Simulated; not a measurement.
The same redistribution along the group Al, Ga, In.

Gas-phase electronic energies from the program, PBE0-D4/def2-TZVP geometries. CCSD(T)/CBS is the MP2 limit (def2-TZVPP, def2-QZVPP) plus CCSD(T) − MP2 in def2-TZVPP, frozen cores. Functionals use def2-TZVPP. def2 core potentials past Kr. For Ga, Ge, In outer-core shells are correlated without core-valence functions, which leaves a few kJ/mol of doubt a bond. Scalar relativity is left out up to krypton. Each species was taken in one conformer, which may not be the lowest.

```tsv
reaction	MP2/CBS(def2) (kJ/mol)	CCSD/CBS(def2) (kJ/mol)	r2SCAN-D4 (kJ/mol)	B2PLYP (kJ/mol)
`[Cl][AlH][GeH3]` + `CC[SiH2]C` → `C[SiH2][CH2][GeH3]` + `[CH3][AlH][Cl]`	-31	-22	-19	-20
`[Cl][GaH][GeH3]` + `CC[SiH2]C` → `C[SiH2][CH2][GeH3]` + `[CH3][GaH][Cl]`	-13	-5	1	0
`[Cl][InH][GeH3]` + `CC[SiH2]C` → `C[SiH2][CH2][GeH3]` + `[CH3][InH][Cl]`	16	23	27	26
```

Question: Give the CCSD(T)/CBS values in the same order. (An estimate is asked.)

Answer: Computed: -23, -7, 20 kJ/mol.

Largest T1 diagnostic: 0.013, for `[Cl][InH][GeH3]`.

Wall-clock times of runs on species here: PBE0-D4/def2-TZVP vibrational analysis (7 runs), 49 s to 2.5 min each. They ran on 2 to 4 threads of AMD EPYC 7R13 or Intel Xeon Platinum 8488C (where recorded). Some shared hosts; development build.
